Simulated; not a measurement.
Results of a calculation; reference values are marked as such.
Ga XVIII, 14 electrons, occupied as [Ne] 3s2 3p2 (the NIST ground configuration). Level of theory: scalar-relativistic Kohn-Sham, OLYP, spin-polarised, spherical densities, finite nucleus; open shells are filled with parallel spins first; Fermi nuclear charge, rms radius 3.9973 fm (a radial shooting solver on a logarithmic mesh with Libxc functionals).

Local quantities along the radius. ELF = 1/(1 + alpha^2) is the electron localisation function; alpha = (tau - tau_W)/tau_unif compares the Pauli kinetic energy density with that of the uniform gas (summed over spins). tau is taken from the large components.

```
   r/bohr * ELF (the largest magnitude, 1, reaches the edge; | marks zero)
 0.003528 |                                                      *
 0.004413 |                                                      *
 0.005521 |                                                      *
 0.006908 |                                                      *
 0.008573 |                                                      *
  0.01073 |                                                      *
  0.01342 |                                                      *
  0.01679 |                                                      *
  0.02083 |                                                      *
  0.02607 |                                                     *
  0.03261 |                                                    *
   0.0408 |                                              *
  0.05104 |                                 *
  0.06335 |                   *
  0.07925 |              *
  0.09915 |                      *
    0.124 |                                     *
    0.154 |                                            *
   0.1926 |                                              *
    0.241 |                                     *
   0.3015 |            *
   0.3771 |        *
   0.4681 |                               *
   0.5856 |                                               *
   0.7326 |                                               *
   0.9166 |                                   *
    1.138 |        *
    1.423 *
     1.78 *
```

On this mesh the ELF has minima near r = 0.079, 0.34 bohr, which separate the shells, and maxima near 0.17 (0.85), 0.66 (0.89).

The run behind this needed 0.11 s of wall time on one thread (processor not recorded).
